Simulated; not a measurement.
Species: Md+. Configuration: [Rn] 5f13 7s1. Method: scalar-relativistic Kohn-Sham, Slater X-alpha with alpha = 0.726, spin-polarised, spherical densities, finite nucleus; open shells are filled with parallel spins first (spin-orbit coupling, left out, can overturn this in heavy ions); Fermi nuclear charge, rms radius 5.89 fm (estimated from 0.836 A^(1/3) + 0.57 fm); computed with a radial shooting solver on a logarithmic mesh with Libxc functionals.

Normalised radial functions P(r) = r R(r), r in bohr:

r          6s down  6p down  5f down
0.0005824   0.0679   0.0014   0.0000
0.0008021   0.0822   0.0023   0.0000
0.001096    0.0978   0.0037   0.0000
0.001509    0.1148   0.0060   0.0000
0.002078    0.1315   0.0099   0.0000
0.002839    0.1449   0.0159   0.0000
0.00391     0.1516   0.0255   0.0000
0.005384    0.1450   0.0405   0.0000
0.007415    0.1170   0.0625   0.0001
0.01013     0.0620   0.0919   0.0003
0.01395    -0.0247   0.1284   0.0008
0.01921    -0.1285   0.1631   0.0025
0.02625    -0.2084   0.1764   0.0070
0.03614    -0.2045   0.1389   0.0195
0.04977    -0.0603   0.0251   0.0501
0.06854     0.1804  -0.1406   0.1167
0.09364     0.3096  -0.2403   0.2346
0.129       0.1048  -0.1262   0.4033
0.1776     -0.3155   0.1822   0.5426
0.2426     -0.3700   0.3299   0.4968
0.3341      0.1952   0.0132   0.1360
0.4601      0.6089  -0.4405  -0.4525
0.6336      0.0683  -0.3207  -0.9337
0.8657     -0.8191   0.3480  -1.0355
1.192      -1.0789   0.8827  -0.8202
1.642      -0.6828   0.8594  -0.5110
2.243      -0.2511   0.5123  -0.2664
3.089      -0.0485   0.1880  -0.1109
4.253      -0.0043   0.0396  -0.0354
5.858      -0.0001   0.0042  -0.0079
8.002      0.0000   0.0002  -0.0011
11.02      0.0000   0.0000  -0.0001

6s down: eigenvalue -68.299 eV, 5 radial nodes at r = 0.0129, 0.0542, 0.140, 0.305, 0.648 bohr, <r> = 1.23 bohr, 90 % of the charge inside 1.75 bohr. 6p down: eigenvalue -31.663 eV, 4 radial nodes at r = 0.0524, 0.148, 0.337, 0.746 bohr, <r> = 1.57 bohr, 90 % of the charge inside 2.29 bohr. 5f down: eigenvalue -11.908 eV, 1 radial node at r = 0.362 bohr, <r> = 1.07 bohr, 90 % of the charge inside 1.73 bohr.

The calculation behind this took 0.48 s (wall time) on one thread (processor not recorded).
